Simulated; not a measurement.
Br IV, 32 electrons, occupied as [Ar] 3d10 4s2 4p2 (the NIST ground configuration). Calculated with a radial shooting solver on a logarithmic mesh with Libxc functionals: scalar-relativistic Kohn-Sham, BP86, spin-polarised, spherical densities, finite nucleus; open shells are filled with parallel spins first; Fermi nuclear charge, rms radius 4.1629 fm.

Local quantities along the radius. ELF = 1/(1 + alpha^2) is the electron localisation function; alpha = (tau - tau_W)/tau_unif compares the Pauli kinetic energy density with that of the uniform gas (summed over spins); r v_xc is r times the local exchange-correlation potential of spin up (hartree bohr); s = |grad rho|/(2 (3 pi^2)^(1/3) rho^(4/3)) is the reduced gradient. tau is taken from the large components.

r (bohr),ELF,alpha,r v_xc,s
0.002851,1.000,0.02022,-0.1288,0.4928
0.003742,1.000,0.02157,-0.1519,0.4760
0.004912,0.999,0.02381,-0.1810,0.4683
0.006447,0.999,0.02739,-0.2168,0.4690
0.00853,0.999,0.03340,-0.2611,0.4791
0.0112,0.998,0.04326,-0.3107,0.4990
0.0147,0.996,0.06092,-0.3652,0.5312
0.01929,0.991,0.09530,-0.4208,0.5784
0.02552,0.971,0.1725,-0.4730,0.6447
0.0335,0.890,0.3515,-0.5116,0.7188
0.04397,0.629,0.7684,-0.5343,0.7566
0.05772,0.337,1.403,-0.5455,0.6438
0.07637,0.335,1.408,-0.5929,0.3839
0.1002,0.593,0.8289,-0.7347,0.2896
0.1316,0.777,0.5354,-0.8539,0.3836
0.1727,0.731,0.6066,-0.8865,0.5510
0.2285,0.371,1.302,-0.8322,0.6199
0.2999,0.278,1.611,-0.8537,0.3127
0.3937,0.617,0.7886,-1.069,0.2276
0.5168,0.776,0.5371,-1.175,0.4031
0.6838,0.683,0.6811,-1.101,0.6697
0.8975,0.338,1.399,-0.9202,0.9197
1.178,0.235,1.806,-0.8496,0.7710
1.546,0.632,0.7626,-0.9291,0.7448
2.046,0.795,0.5077,-0.8520,1.283
2.685,0.559,0.8875,-0.6206,2.632
3.525,0.100,2.998,-0.2974,6.601
4.627,0.003,18.52,-0.2509,21.52

On this mesh the ELF has minima near r = 0.067, 0.26, 1.0 bohr, which separate the shells, and maxima near 0.15 (0.79), 0.52 (0.78), 2.0 (0.80).

Cost: the calculation behind this needed 0.18 s on one thread of Arm Neoverse V2. The host was shared with other jobs, which can slow a run.
